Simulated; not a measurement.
Reaction (substitution at a C–Zn bond): `[NH2][Zn][CH2][TeH]` + H₂S → `SC[TeH]` + `[NH2][ZnH]`

Program: an electronic-structure code. Geometries: PBE0-D4/def2-TZVP. ΔE: electronic, gas phase. CCSD(T)/CBS adds triple-zeta CCSD(T) − MP2 to the extrapolated MP2 energy (def2 sets, frozen cores). This one scheme is used for every species. Functionals use def2-TZVPP. def2 core potentials past Kr. For Te outer-core shells are correlated without core-valence functions, which leaves a few kJ/mol of doubt a bond. Scalar relativity is left out up to krypton. Each species was taken in one conformer, which may not be the lowest.

`[NH2][Zn][CH2][TeH]`:

Cartesian coordinates in Å:
```
N 2.282 -1.004 0.767
Zn 0.805 -0.157 0.138
C -0.794 0.642 -0.592
Te -2.527 -0.446 0.048
H 3.192 -0.711 0.443
H 2.344 -1.211 1.752
H -0.773 0.631 -1.682
H -0.895 1.668 -0.239
H -3.634 0.589 -0.635
```

H₂S:

Z-matrix (Å, degrees):
```
S
H 1 1.341
H 1 1.341 2 92.3
```

`SC[TeH]`:

```xyz
7

S     1.407   -0.994    0.728
C     0.385    0.305    0.029
Te   -1.220   -0.522   -1.151
H     0.457   -1.547    1.500
H    -0.031    0.950    0.799
H     1.035    0.885   -0.622
H    -2.033    0.923   -1.283
```

`[NH2][ZnH]`:

```xyz
5

N     0.059   -0.602   -0.576
Zn   -0.245    0.781    0.562
H    -0.111   -1.550   -0.274
H     0.874   -0.595   -1.171
H    -0.578    1.966    1.459
```

| species | BLYP energy (Eh) |
| --- | --- |
| `[NH2][Zn][CH2][TeH]` | -2143.31501 |
| H₂S | -399.39936 |
| `SC[TeH]` | -706.66019 |
| `[NH2][ZnH]` | -1836.03822 |

Work out ΔE.

ΔE = (-706.66019) + (-1836.03822) − (-2143.31501) − (-399.39936) = 0.01596 Eh = +41.9 kJ/mol. CCSD(T)/CBS gives +50.8 kJ/mol.

Largest T1 diagnostic among the species: 0.016.

In def2-TZVPP, CCSD(T) changes the Hartree–Fock value by +8.7 kJ/mol (the triples alone add +0.2 kJ/mol) and MP2 by +10.6 kJ/mol. At CCSD(T), def2-SVP lies +3.5 kJ/mol from the extrapolated value and def2-TZVPP −0.3 kJ/mol.

Wall-clock times of runs on species here (3 to 9 atoms): CCSD(T)/def2-SVP single point (2 runs), 0.15 to 3 s each on 2 threads; PBE0-D4/def2-TZVPP single point (4 runs), 0.25 to 3 s each on 2 to 4 threads; PBE0-D4/def2-TZVP relaxation (4 runs), 0.6 to 61 s each on 2 to 4 threads; CCSD(T)/def2-TZVPP single point (2 runs), 0.3 to 68 s each on 2 threads; PBE0-D4/def2-TZVP vibrational analysis (4 runs), 2.9 s to 2 min each on 2 to 4 threads. The processor was Arm Neoverse V2 (where recorded). Some hosts were shared with other jobs. The program was a development build.
